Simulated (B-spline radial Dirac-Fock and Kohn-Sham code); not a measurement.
**Photoabsorption cross section of Ni²⁴⁺ by shell**

System: nickel as Ni²⁴⁺, configuration [He] 2s2.

The run's input, task.json:

```json
{"items": [{
  "Z": 28,
  "q": 24,
  "cfg": [[1, 0, 2], [2, 0, 2]],
  "A": 58,
  "rrms": 3.7757,
  "do": ["binding", "quiet", "photo"],
  "hv": [37.2, 42.1, 80, 200, 400, 767.0, 800, 1253.6, 3070.0, 6000, 11200.0, 12500.0, 30200.0, 63300.0, 80000, 150000]
}]}
```

Command: `python xray_run.py task.json out`

The computed values come from an atomic code on a B-spline grid: Dirac-Hartree-Slater photoionisation with all multipoles and Dirac-Fock thresholds.

Computed thresholds (eV): K 9991.6, L1 2288.5.

| photon energy (eV) | total (b) | K (%) | L (%) |
| --- | --- | --- | --- |
| 3070 | 24410 | – | 100.0 |
| 6000 | 5614 | – | 100.0 |
| 11200 | 14940 | 91.9 | 8.1 |
| 12500 | 11160 | 91.9 | 8.1 |
| 30200 | 946.9 | 91.0 | 9.0 |
| 63300 | 105.6 | 90.4 | 9.6 |
| 80000 | 51.95 | 90.3 | 9.7 |
| 150000 | 7.613 | 90.0 | 10.0 |

Question: With what power of the photon energy does the total fall between 80000 and 150000 eV?

Answer: As E^-3.06. The non-relativistic Born limit for an s electron far above threshold is E^-3.5; near threshold and at relativistic energies the fall is slower.
